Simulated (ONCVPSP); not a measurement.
# Varying the ONCV potential for curium

Base potential:

```
Element                 : curium
Generator               : ONCVPSP 4.0.1
Type                    : optimised norm-conserving Vanderbilt (ONCV)
Functional              : PBE
Relativity              : scalar-relativistic
Frozen core             : [Xe] 4f14 5d10 6s2
Valence charge          : 16
Reference configuration : 5f7 6p6 6d2 7s1
Partial waves           : 7s: rc 3.55 bohr, ncon 5, nbas 8, qcut 1.9 1/bohr, 2 projectors, debl 2.3 Ha; 6p: rc 2.60 bohr, ncon 3, nbas 8, qcut 4.3 1/bohr, 2 projectors, debl 0.5 Ha; 6d: rc 3.55 bohr, ncon 4, nbas 9, qcut 4.2 1/bohr, 3 projectors, debl 3 Ha; 5f: rc 1.00 bohr, ncon 4, nbas 8, qcut 12.8 1/bohr, 2 projectors, debl 1 Ha
Local potential         : polynomial inside 0.70 bohr (lpopt 5, dvloc0 0 Ha)
Core correction         : Teter function, fcfact 4.25, rcfact 1.15
```

In the p channel the program set the typed energies aside and used -0.928, 0.250 Ha.

Cutoffs, loose and tight: the cutoffs (Ha) at which the residual kinetic energy of the hardest occupied pseudo-wave falls to 1 and 0.1 mHa per electron. They do not see the model core or the augmentation charge, which bear on the density cutoff. Test errors are all-electron minus pseudo excitation energies from the reference, over the configurations 5f7 6p6 6d1 7s2; 5f7 6p6 6d1 7s1; 5f7 6p6 6d1 7s0; 5f6 6p6 6d0 7s0. A dash means not determined; rows that change the core or the reference have their own tests. The largest error is taken over the tests solved by every variant that gives reliable tests at all: 5f7 6p6 6d1 7s0; 5f7 6p6 6d1 7s1; 5f7 6p6 6d1 7s2.

A true bound ghost makes a file unfit for plane-wave use even where its test errors are small: the radial tests pick states by their node count and pass the ghost by.

| change | outcome | cutoff, loose | cutoff, tight | bound ghosts | GHOST(+) flags above zero | largest test error (meV) |
| --- | --- | --- | --- | --- | --- | --- |
| base | generated, projector energies reset by the program | 75 Ha | 133 Ha | s, p, d | s, p | -1.7 |
| f: debl 0.3 | generated, projector energies reset by the program | 75 Ha | 133 Ha | s, p, d | s, p, f | -1.7 |
| core correction Teter function, fcfact 4.25, rcfact 1.22 | generated, projector energies reset by the program | 75 Ha | 133 Ha | s, p, d | s, p | -1.8 |

Problem. What comes out with this change to the base: f: nbas 9?

Solution. outcome: generated, projector energies reset by the program; cutoff, loose: 74 Ha; cutoff, tight: 115 Ha; bound ghosts: s, p, d; GHOST(+) flags above zero: s, p; largest test error (meV): -1.7.

Time and hardware: 4 timed runs behind this took 7.2 to 7.3 s of wall time each, on one thread (processor not recorded).
